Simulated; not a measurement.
Consider the redistribution: `C[O][SnH]([SH])[Cl]` + `C[CH2][Zn][CH3]` → `C[O][Sn]([CH3])([SH])[Cl]` + `C[CH2][ZnH]`.

Calculated with an electronic-structure code (gas phase, PBE0-D4/def2-TZVP geometries, no zero-point term in ΔE). CCSD(T)/CBS is the MP2 limit (def2-TZVPP, def2-QZVPP) plus CCSD(T) − MP2 in def2-TZVPP, frozen cores. Functionals use def2-TZVPP. B3LYP here is the variant with VWN-RPA as its local correlation; programs differ in this. def2 core potentials past Kr. For Sn outer-core shells are correlated without core-valence functions, which leaves a few kJ/mol of doubt a bond. Scalar relativity is left out up to krypton. Each species was taken in one conformer, which may not be the lowest.

| level | ΔE (kJ/mol) |
| --- | --- |
| B3LYP | -11.1 |
| CCSD(T)/def2-TZVPP | -16.9 |
| SCS-MP2/def2-QZVPP | -16.5 |
| MP2/CBS(def2) | -15.4 |

Problem. What does CCSD(T)/CBS give? (Estimate.)

Solution. The program gave: -15.6 kJ/mol. The listed levels differ from it by 4.5, -1.3, -0.9, 0.2 kJ/mol.

Largest T1 diagnostic among the species: 0.013.

The D4 term adds −5.4 kJ/mol with B3LYP and −3.2 kJ/mol with PBE0; it sums over pairs of atoms, weighted by their polarisabilities, and B3LYP, whose exchange is more repulsive, gets the larger term.

CCSD(T)/CBS has its own doubt, a few kJ/mol and more with outer-core shells, so smaller differences from it don't rank the levels.

Wall-clock times of runs on species here (9 to 13 atoms): PBE0-D4/def2-TZVPP single point (4 runs), 2 to 11 s each on 2 to 4 threads, plus one NVIDIA H100 GPU for one of the runs; PBE0-D4/def2-TZVP vibrational analysis (3 runs), 71 s to 2.4 min each on 2 to 4 threads, plus one NVIDIA H100 GPU for one of the runs. They ran on AMD EPYC 7R13 or Arm Neoverse V2 (where recorded). Some hosts and some GPUs were shared, and the program was a development build.
